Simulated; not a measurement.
Reactions of C2H6O2SSi, SMILES `CC(=S)O[SiH2]O`.

Isolated molecules relaxed with PBE0-D4/def2-TZVP; ΔE leaves out vibrations. CCSD(T)/CBS is the MP2 limit (def2-TZVPP, def2-QZVPP) plus CCSD(T) − MP2 in def2-TZVPP, frozen cores. This one scheme is used for every species. Each species was taken in one conformer, which may not be the lowest.

(1) Order these by ΔE at CCSD(T)/CBS, lowest first. (Best estimate.)
A. `CC(=S)O[SiH2]O` + `N=C=O` → `O=C=N[SiH2]O` + `CC(O)=S`
B. `CC(=S)O[SiH2]O` + `F[Si](S)(Cl)Cl` → `O[SiH2]S[Si](F)(Cl)Cl` + `CC(O)=S`
C. `CC(=S)O[SiH2]O` + CH₃NH₂ → `CNC(C)=S` + `O[SiH2]O`
D. `CC(=S)O[SiH2]O` + `C[SiH2]SS` → `C[SiH2]SSC` + `O[SiH2]OC=S`
E. `CC(=S)O[SiH2]O` + `CO[SiH2]S` → `CO[SiH2]S[SiH2]O` + `CC(O)=S`
F. `CC(=S)O[SiH2]O` + `C=C(O)O` → `C=C(O)OC` + `O[SiH2]OC=S`
G. `CC(=S)O[SiH2]O` + `O=CCO` → `O=CC(O)[SiH2]O` + `CC(O)=S`

Largest T1 diagnostic: 0.018, for `N=C=O`.

## Answers

(1) C (-69.6 kJ/mol), A (-28.3 kJ/mol), E (-13.1 kJ/mol), B (-2.1 kJ/mol), D (+16.2 kJ/mol), F (+61.0 kJ/mol), G (+76.6 kJ/mol).

Wall-clock times of runs on species here: PBE0-D4/def2-TZVP vibrational analysis (11 runs), 16 s to 3.6 min each. They ran on 2 to 4 threads of various AMD EPYC, Arm Neoverse and Intel Xeon processors (where recorded), plus one NVIDIA H100 GPU for 2 of the runs. Some shared hosts and GPUs; development build.
